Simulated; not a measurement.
Cf4+, configuration [Rn] 5f8.

All-electron calculation, scalar-relativistic Kohn-Sham, r2SCAN, spin-unpolarised, spherical densities, finite nucleus; meta-GGA in the generalised Kohn-Sham scheme; Fermi nuclear charge, rms radius 5.84 fm (estimated from 0.836 A^(1/3) + 0.57 fm). Program: a radial shooting solver on a logarithmic mesh with Libxc functionals.

Energy parts (eV):
part                       energy
total                  -895628.42
kinetic                1082753.01
electron-nucleus      -2289955.24
Hartree                 325952.27
exchange-correlation    -14378.47

Orbitals (lengths in bohr, moments of r in powers of bohr; r(max) is where P^2 peaks):
| orbital | occ. | eigenvalue (eV) | r(max) |
|---|---|---|---|
| 1s | 2 | -135679.8 | 0.007210 |
| 2s | 2 | -26081.17 | 0.04368 |
| 2p | 6 | -21163.88 | 0.03806 |
| 3s | 2 | -6768.462 | 0.1241 |
| 3p | 6 | -5419.308 | 0.1285 |
| 3d | 10 | -4356.791 | 0.1055 |
| 4s | 2 | -1830.515 | 0.2757 |
| 4p | 6 | -1389.646 | 0.2975 |
| 4d | 10 | -982.9069 | 0.3001 |
| 4f | 14 | -567.0643 | 0.2581 |
| 5s | 2 | -454.5216 | 0.5647 |
| 5p | 6 | -314.6411 | 0.6296 |
| 5d | 10 | -176.1454 | 0.7021 |
| 5f | 8 | -48.8480 | 0.8549 |
| 6s | 2 | -101.2240 | 1.179 |
| 6p | 6 | -66.2803 | 1.404 |

The highest occupied level is 5f at -48.848 eV. For comparison, the ionisation energy in NIST's Atomic Spectra Database is 52 eV (theoretical). In exact Kohn-Sham theory the highest level is minus the ionisation energy, but local and semilocal functionals leave it too shallow, through self-interaction and a potential that decays too fast; potentials with the right tail come closer.

Beside tabulated values, note that spin-unpolarised runs miss the spin-polarisation part of the exchange energy of open shells, and scalar-relativistic runs lack spin-orbit coupling.

Timing: the run behind this took 0.17 s on one thread (processor not recorded).
